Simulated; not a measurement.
# Molecular dynamics of C$_{2}$H$_{6}$BCl

Input:

```yaml
crystal:
  periodic: [false, false, false]
  atoms:
    - { symbol: B, position_ang: [0.002196, -0.062517, -0.035491] }
    - { symbol: Cl, position_ang: [0.003442, -0.269391, 1.7275] }
    - { symbol: C, position_ang: [1.375567, 0.114101, -0.7624] }
    - { symbol: H, position_ang: [1.683634, -0.892163, -1.106595] }
    - { symbol: H, position_ang: [1.293137, 0.732608, -1.669832] }
    - { symbol: H, position_ang: [2.181578, 0.494587, -0.119898] }
    - { symbol: C, position_ang: [-1.374052, -0.066593, -0.778393] }
    - { symbol: H, position_ang: [-2.163865, -0.624485, -0.256357] }
    - { symbol: H, position_ang: [-1.708771, 0.987546, -0.830151] }
    - { symbol: H, position_ang: [-1.292866, -0.413793, -1.819882] }
basis:
  gaussian: { orbitals: def2-SVP }
hamiltonian:
  xc: pbe0
md:
  timestep: 0.5
  n_steps: 250
  ensemble: nvt_langevin
  temperature: 700.0
  initial_velocities: maxwell_boltzmann
  seed: 851972
  friction: 0.5
```

Command:

```bash
$ dft run input.yaml --threads 2 --pin off --max-ram 3072MiB --backend cpu --events-out ev --progress --plain --runs-dir out
```

It starts from a relaxed structure.

Output, in part (one step line in 9, the closing report, with atoms numbered from 0):

```
md step     0: t =     0.00 fs  T =   630.0 K  F+E_penalty+E_count = -15358.85281522 eV  E_kin = 0.814338 eV  (26 SCF iters)
md step     9: t =     4.50 fs  T =   584.8 K  F+E_penalty+E_count = -15358.21590451 eV  E_kin = 0.755915 eV  (29 SCF iters)
md step    18: t =     9.00 fs  T =   525.8 K  F+E_penalty+E_count = -15358.49405686 eV  E_kin = 0.679625 eV  (27 SCF iters)
md step    27: t =    13.50 fs  T =   710.2 K  F+E_penalty+E_count = -15358.36545818 eV  E_kin = 0.917969 eV  (28 SCF iters)
md step    36: t =    18.00 fs  T =   455.4 K  F+E_penalty+E_count = -15358.11938930 eV  E_kin = 0.588609 eV  (29 SCF iters)
md step    45: t =    22.50 fs  T =   666.8 K  F+E_penalty+E_count = -15358.32353958 eV  E_kin = 0.861865 eV  (28 SCF iters)
md step    54: t =    27.00 fs  T =   610.5 K  F+E_penalty+E_count = -15358.23638019 eV  E_kin = 0.789156 eV  (30 SCF iters)
md step    63: t =    31.50 fs  T =   825.0 K  F+E_penalty+E_count = -15358.12941087 eV  E_kin = 1.066386 eV  (28 SCF iters)
md step    72: t =    36.00 fs  T =  1122.2 K  F+E_penalty+E_count = -15358.17943996 eV  E_kin = 1.450524 eV  (28 SCF iters)
md step    81: t =    40.50 fs  T =  1015.9 K  F+E_penalty+E_count = -15358.35155458 eV  E_kin = 1.313153 eV  (28 SCF iters)
md step    90: t =    45.00 fs  T =   929.1 K  F+E_penalty+E_count = -15357.96950260 eV  E_kin = 1.200950 eV  (29 SCF iters)
md step    99: t =    49.50 fs  T =   836.0 K  F+E_penalty+E_count = -15357.76273020 eV  E_kin = 1.080632 eV  (29 SCF iters)
md step   108: t =    54.00 fs  T =   660.6 K  F+E_penalty+E_count = -15358.14520388 eV  E_kin = 0.853946 eV  (28 SCF iters)
md step   117: t =    58.50 fs  T =   649.6 K  F+E_penalty+E_count = -15358.06566976 eV  E_kin = 0.839661 eV  (29 SCF iters)
md step   126: t =    63.00 fs  T =  1067.8 K  F+E_penalty+E_count = -15358.48563667 eV  E_kin = 1.380303 eV  (30 SCF iters)
md step   135: t =    67.50 fs  T =   680.9 K  F+E_penalty+E_count = -15358.30319370 eV  E_kin = 0.880121 eV  (29 SCF iters)
md step   144: t =    72.00 fs  T =   835.8 K  F+E_penalty+E_count = -15358.44464425 eV  E_kin = 1.080410 eV  (28 SCF iters)
md step   153: t =    76.50 fs  T =   736.2 K  F+E_penalty+E_count = -15358.10836641 eV  E_kin = 0.951621 eV  (30 SCF iters)
md step   162: t =    81.00 fs  T =   903.9 K  F+E_penalty+E_count = -15358.49048653 eV  E_kin = 1.168334 eV  (29 SCF iters)
md step   171: t =    85.50 fs  T =   761.4 K  F+E_penalty+E_count = -15358.34097641 eV  E_kin = 0.984153 eV  (29 SCF iters)
md step   180: t =    90.00 fs  T =   647.7 K  F+E_penalty+E_count = -15357.96546084 eV  E_kin = 0.837281 eV  (29 SCF iters)
md step   189: t =    94.50 fs  T =   744.2 K  F+E_penalty+E_count = -15357.89984419 eV  E_kin = 0.961952 eV  (29 SCF iters)
md step   198: t =    99.00 fs  T =   683.7 K  F+E_penalty+E_count = -15358.15564497 eV  E_kin = 0.883770 eV  (29 SCF iters)
md step   207: t =   103.50 fs  T =   630.9 K  F+E_penalty+E_count = -15358.04541048 eV  E_kin = 0.815535 eV  (26 SCF iters)
md step   216: t =   108.00 fs  T =   518.3 K  F+E_penalty+E_count = -15357.76330781 eV  E_kin = 0.669911 eV  (28 SCF iters)
md step   225: t =   112.50 fs  T =   692.0 K  F+E_penalty+E_count = -15358.19536485 eV  E_kin = 0.894485 eV  (29 SCF iters)
md step   234: t =   117.00 fs  T =  1346.5 K  F+E_penalty+E_count = -15358.30625381 eV  E_kin = 1.740449 eV  (29 SCF iters)
md step   243: t =   121.50 fs  T =   809.9 K  F+E_penalty+E_count = -15358.25121215 eV  E_kin = 1.046850 eV  (28 SCF iters)
md step   250: t =   125.00 fs  T =   489.1 K  F+E_penalty+E_count = -15358.21080653 eV  E_kin = 0.632177 eV  (26 SCF iters)
Total energy: -15358.21083048 eV, -564.4038378508 hartree
Atom 0 at    -0.032276    -0.021594    -0.092997 Å, force    -1.403380     1.245808    -0.004859 eV/Å
Atom 1 at     0.025014    -0.171905     1.690093 Å, force    -0.360742    -0.247387    -0.557620 eV/Å
Atom 2 at     1.285990     0.228892    -0.830233 Å, force    -0.198990    -0.326437    -1.390611 eV/Å
Atom 3 at     1.690570    -0.706675    -1.275215 Å, force    -0.508332     0.425577    -0.765024 eV/Å
Atom 4 at     1.255909     1.144628    -1.451606 Å, force    -0.539036    -0.770944    -0.958483 eV/Å
Atom 5 at     2.105443     0.514161    -0.280376 Å, force     2.184598     0.518515     2.628676 eV/Å
Atom 6 at    -1.389565     0.078326    -0.968846 Å, force    -0.352977    -1.502017     0.352803 eV/Å
Atom 7 at    -2.346332    -0.261454    -0.483098 Å, force     0.741567     0.333793    -0.118815 eV/Å
Atom 8 at    -1.628702     0.994453    -1.543747 Å, force     0.490622     0.179842     0.501237 eV/Å
Atom 9 at    -1.217785    -0.651578    -1.802917 Å, force    -0.053329     0.143249     0.312696 eV/Å
Dipole moment:     0.048667     0.010439    -0.318557 e Å
```

The run went to its last step. A run of 0.12 ps of so small a system gives no equilibrium averages. The friction is so strong that the motion is overdamped, so the time scale means little.

The same pairs are bonded in the first frame and the last. Pairs count as bonded within 1.25 times the sum of covalent radii (0.12 Å more for H–H).

Last frame:

```xyz
10
Properties=species:S:1:pos:R:3
B -0.032 -0.022 -0.093
Cl 0.025 -0.172 1.690
C 1.286 0.229 -0.830
H 1.691 -0.707 -1.275
H 1.256 1.145 -1.452
H 2.105 0.514 -0.280
C -1.390 0.078 -0.969
H -2.346 -0.262 -0.483
H -1.629 0.995 -1.544
H -1.218 -0.652 -1.803
```

Run time: 4.5 min on 2 threads of Intel(R) Xeon(R) 6975P-C (Granite Rapids) (shared host), peak memory 0.19 GiB.
